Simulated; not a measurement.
Results of a calculation; reference values are marked as such.
Species: Re I. Configuration: [Xe] 4f14 5d5 6s2 (the NIST ground configuration). Code: a radial shooting solver on a logarithmic mesh with Libxc functionals. Model: Dirac Kohn-Sham, AM05, spin-unpolarised, spherical densities, point nucleus; open shells fill j = l - 1/2 first.

Normalised radial functions P(r) = r R(r) (large component), r in bohr:

```
   r/bohr * 5p1/2, o 5d3/2, + 5d5/2 (the largest magnitude, 1.03, reaches the edge; | marks zero, & curves that meet)
 0.002642                             &*
 0.003581                             &*
 0.004853                             &*
 0.006577                             & *
 0.008985                             & *
  0.01218                             &  *
   0.0165                             &    *
  0.02237                             +o    *
  0.03031                             |&     *
  0.04141                             | &    *
  0.05612                             |  &*
  0.07606                            *|    &
   0.1031                      *      |     &
   0.1397                   *         |    &
   0.1909                         *   |o+
   0.2587                        o+   |       *
   0.3506                    &        |              *
   0.4751                      &      |      *
   0.6439                *            |+o
   0.8727  *                          |           +o
    1.192   *                         |                  +o
    1.616             *               |                   &
     2.19                       *     |               &
    2.968                            *|         &
    4.022                             *    o+
    5.495                             * &
    7.447                             &+
    10.09                             &
```

5p1/2: eigenvalue -54.608 eV, 3 radial nodes at r = 0.0722, 0.214, 0.532 bohr, <r> = 1.14 bohr, 90 % of the charge inside 1.66 bohr. 5d3/2: eigenvalue -5.674 eV, 2 radial nodes at r = 0.205, 0.609 bohr, <r> = 1.89 bohr, 90 % of the charge inside 3.03 bohr. 5d5/2: eigenvalue -4.798 eV, 2 radial nodes at r = 0.210, 0.623 bohr, <r> = 1.99 bohr, 90 % of the charge inside 3.20 bohr.

Cost: the calculation behind this took 0.26 s of wall time on one thread (processor not recorded).
